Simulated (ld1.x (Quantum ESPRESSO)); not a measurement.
## arsenic: excitation energies, all-electron against TM

| Item | Value |
| --- | --- |
| Element | As (Z = 33) |
| Generator | ld1.x (Quantum ESPRESSO) 7.5 |
| Type | norm-conserving Troullier–Martins (Kleinman–Bylander form) |
| Functional | LDA (PZ) |
| Relativity | scalar-relativistic |
| Frozen core | [Ne] |
| Valence charge | 23 |
| Reference configuration | 3s2 3p6 3d10 4s2 4p3 |
| Partial waves | 3s (bound): rc 0.75 bohr; 3p (bound): rc 0.55 bohr; 3d (bound): rc 0.85 bohr |
| Local potential | all-electron potential smoothed inside 0.85 bohr (lloc = -1) |
| Core correction | a·sin(br)/r model core inside 0.54 bohr |

Occupied shells without a wave of their own: 4p, 4s. They enter only through the test configuration that unscreens the potential, and ld1.x also counts them in the model core charge.

Energies are relative to the spin-unpolarised reference configuration 3s2 3p6 3d10 4s2 4p3; without spin polarisation the order of configurations can differ from experiment. Spin-polarised rows fill each open shell by Hund’s rule, majority spin first.

ld1.x takes every shell without a wave as core, so the model core holds the 4p, 4s electrons as well and exchange and correlation see them twice. This cancels in the reference configuration, but the file is broken for other ones, and its errors say nothing about a proper core correction.

| valence configuration | charge | ΔE all-electron (eV) | error AE − PS (meV) |
| --- | --- | --- | --- |
| 3s2 3p6 3d10 4s2 4p2 | +1 | 9.325 | -204 |
| 3s2 3p6 3d10 4s2 4p1 | +2 | 27.488 | -734 |
| 3s2 3p6 3d10 4s2 4p0 | +3 | 55.528 | -1685 |
| 3s2 3p6 3d10 4s1 4p0 | +4 | 106.641 | -2873 |
| 3s2 3p6 3d10 4s1 4p3 | +1 | 19.487 | -111 |
| 3s2 3p5 3d10 4s2 4p3 | +1 | 144.161 | -134 |
| 3s2 3p6 3d10 4s0 4p5 | 0 | 19.206 | +91 |
| 3s2 3p6 3d10 4s2 4p3 (spin-polarised) | 0 | -1.324 | -428 |
| 3s2 3p6 3d10 4s2 4p2 (spin-polarised) | +1 | 8.597 | -460 |

Levels in the configuration 3s2 3p6 3d10 4s2 4p2 (spin-polarised):

```csv
level,all-electron (eV),pseudo (eV)
3s up,-199.237,-199.496
3p up,-143.161,-143.418
3d up,-50.659,-50.908
4s up,-24.192,-24.279
4p up,-14.121,-14.297
3s down,-199.110,-199.350
3p down,-143.013,-143.258
3d down,-50.427,-50.677
4s down,-22.679,-23.273
```

Timing: the run behind this took 1.9 s on one thread (processor not recorded).
